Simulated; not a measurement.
Reaction (redistribution): `COB(C)Br` + `B[CH](C)[GeH3]` → `BB(C)OC` + `C[CH]([GeH3])Br`

Calculated with an electronic-structure code (gas phase, PBE0-D4/def2-TZVP geometries, no zero-point term in ΔE). CCSD(T)/CBS adds triple-zeta CCSD(T) − MP2 to the extrapolated MP2 energy (def2 sets, frozen cores). DFT in def2-TZVPP. For Br, Ge outer-core shells are correlated without core-valence functions, which leaves a few kJ/mol of doubt a bond. Scalar relativity is left out up to krypton. One conformer a species, not always the lowest.

CCSD(T)/CBS gives +45.7 kcal/mol.

Another level gave +44.1 kcal/mol. Which?
A. B2PLYP/def2-TZVPP
B. r2SCAN-D4/def2-TZVPP
C. ωB97X-V/def2-TZVPP
D. HF/def2-TZVPP

C. ωB97X-V 44.1, r2SCAN-D4 46.9, B2PLYP 45.2, HF/def2-TZVPP 42.6 kcal/mol.

Largest T1 diagnostic among the species: 0.013.

From PBE to PBE0 (25 % exact exchange), in def2-TZVPP and without D4, ΔE moves by +0.8 kcal/mol. In def2-TZVPP, CCSD(T) changes the Hartree–Fock value by +2.8 kcal/mol (the triples alone add +0.6 kcal/mol) and MP2 changes it by +5.4 kcal/mol.

CCSD(T)/CBS has its own doubt, a few kJ/mol and more with outer-core shells, so smaller differences from it don't rank the levels.

Wall times of runs on species here (11 to 13 atoms): PBE0-D4/def2-TZVPP single point (4 runs), 3.6 to 6 s each on 2 to 4 threads; PBE0-D4/def2-TZVP vibrational analysis, 5.1 min on 4 threads. They ran on various AMD EPYC and Arm Neoverse processors (where recorded). Some hosts were shared, and the program was a development build.
